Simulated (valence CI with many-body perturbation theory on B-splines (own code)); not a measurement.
# Mc⁶⁴⁺: magnetic and hyperfine properties of the levels

Computed by valence CI with perturbative core correlation (CI+MBPT): five valence electrons over a frozen Dirac-Fock core [Kr] 4d10, a basis of 7 s, 7 p, 7 d, 7 f, 4 g, 2 h functions for each j, with the one-electron correlation potential Σ1 (screened to all orders), the two-electron term Σ2, the three-electron term Σ3, Breit, model QED; selected single and double excitations, second order for the rest, scaled by the run's own slope (own B-spline code, finite nucleus).

The last digits are not significant, and no measured levels were compared; by estimate large intervals hold to a few tenths of a per cent, small ones and those within an open d or f shell to about a per cent. Among the levels kept, up to 970 cm⁻¹ of a level comes from second order outside the variational space, and about a tenth of that is noise between levels of different J, which matters for small intervals. Only levels of the ground parity were solved; by the run's estimate the other parity begins above the list, which can be wrong where configurations are misplaced. The start configuration was taken from a lighter ion of the sequence.

A/g_I is the dipole constant over the nuclear g factor μ/I (μ in nuclear magnetons, uniformly magnetised nucleus), B/Q the quadrupole constant per barn. Both hold the static response of the core; the bare values leave it out. Large factors of s and p1/2 electrons are usually good to 5 to 10 %; those of open d and f shells near neutrality can be off by tens of per cent, and small factors of p3/2, d and f electrons come from cancelling terms and can be off by a factor of two or in sign, in half-filled shells by more. B is blank for J = 1/2, where it vanishes, and for nearly pure S terms. Energies count from the lowest level.

Levels are named by their leading jj configuration (3d3/2^4 stands for four electrons in 3d with j = 3/2), which in mixed levels can hold well under half, so a name can repeat and another be missing. Letters in brackets count levels of one name in rising energy.

```
                       Level  E (cm⁻¹)      g  A/g_I (MHz)  A/g_I bare  B/Q (MHz/b)  B/Q bare
             (4f5/2^5) J=5/2         0  0.792        33000       32300       -36500    -32600
   (4f5/2^4 4f7/2) J=7/2 [a]    358330  0.992        22200       22900       -30200    -27100
   (4f5/2^4 4f7/2) J=5/2 [a]    373000  0.910        27000       27300       -21900    -19100
   (4f5/2^4 4f7/2) J=3/2 [a]    382160  0.825        32600       32600       -11300     -9640
       (4f5/2^4 4f7/2) J=1/2    405240  0.040        74100       68700                       
      (4f5/2^4 4f7/2) J=15/2    406570  0.982        23700       24600         9240      6980
   (4f5/2^4 4f7/2) J=9/2 [a]    423500  0.997        22600       23500        -9660     -8950
  (4f5/2^4 4f7/2) J=11/2 [a]    436530  0.988        23300       24300         1360       744
      (4f5/2^4 4f7/2) J=13/2    443560  0.978        23900       24800         -381     -1040
   (4f5/2^4 4f7/2) J=7/2 [b]    469620  1.025        21200       22400         3240      2760
   (4f5/2^4 4f7/2) J=9/2 [b]    496800  1.028        21400       22700        24900     21800
   (4f5/2^4 4f7/2) J=5/2 [b]    514610  1.178        13600       15900         8290      7010
  (4f5/2^4 4f7/2) J=11/2 [b]    531230  1.050        20700       22300        50000     43600
   (4f5/2^4 4f7/2) J=3/2 [b]    537660  1.421         -114        3660        21900     19000
   (4f5/2^4 4f7/2) J=7/2 [c]    657750  1.184        13600       16100        57000     49700
 (4f5/2^3 4f7/2^2) J=9/2 [a]    748790  1.059        18300       19200       -24600    -22000
 (4f5/2^3 4f7/2^2) J=5/2 [a]    765070  0.924        26700       27200       -23500    -20700
(4f5/2^3 4f7/2^2) J=15/2 [a]    772210  1.040        20700       22000        -3790     -4200
 (4f5/2^3 4f7/2^2) J=7/2 [a]    772280  1.088        16500       17700        -1710     -1500
 (4f5/2^3 4f7/2^2) J=3/2 [a]    780120  0.789        33300       32600          734       436
 (4f5/2^3 4f7/2^2) J=1/2 [a]    781690  0.152        72200       68800                       
(4f5/2^3 4f7/2^2) J=11/2 [a]    781790  1.047        19600       20800       -15300    -13800
(4f5/2^3 4f7/2^2) J=17/2 [a]    789450  1.015        21600       22700        21800     18500
(4f5/2^3 4f7/2^2) J=13/2 [a]    789600  1.039        20500       21700       -10200     -9450
 (4f5/2^3 4f7/2^2) J=5/2 [b]    803260  1.179        11800       13600          808       878
 (4f5/2^3 4f7/2^2) J=7/2 [b]    817440  0.967        24900       25800        -1400     -1280
 (4f5/2^3 4f7/2^2) J=9/2 [b]    819750  1.073        18400       19800        19300     16700
    (4f5/2^3 4f7/2^2) J=21/2    824850  1.018        21800       23000        46200     39800
(4f5/2^3 4f7/2^2) J=15/2 [b]    826640  1.001        22300       23200         4640      4000
    (4f5/2^3 4f7/2^2) J=19/2    827500  1.018        21700       22800        35100     30200
 (4f5/2^3 4f7/2^2) J=3/2 [b]    830090  1.613       -13300       -9130        13900     12100
 (4f5/2^3 4f7/2^2) J=9/2 [c]    834670  1.032        20800       22000          821       632
(4f5/2^3 4f7/2^2) J=17/2 [b]    834690  0.991        23200       24200         -253      -193
(4f5/2^3 4f7/2^2) J=13/2 [b]    837520  0.995        23400       24500         2290      1870
(4f5/2^3 4f7/2^2) J=11/2 [b]    837760  0.992        23200       24200          379       207
(4f5/2^3 4f7/2^2) J=13/2 [c]    847370  1.006        21900       22900         29.9      84.9
 (4f5/2^3 4f7/2^2) J=9/2 [d]    858240  1.030        21400       22700         2830      2270
(4f5/2^3 4f7/2^2) J=11/2 [c]    859700  1.128        15700       17500        37100     32200
 (4f5/2^3 4f7/2^2) J=5/2 [c]    868170  0.854        30700       30800        17600     15300
(4f5/2^3 4f7/2^2) J=15/2 [c]    874990  1.055        19700       21100        12600     10200
```

Time and hardware: the run behind this took 4.2 min of wall time on one thread of Intel Xeon at 2.3 GHz. The host was shared with other jobs.
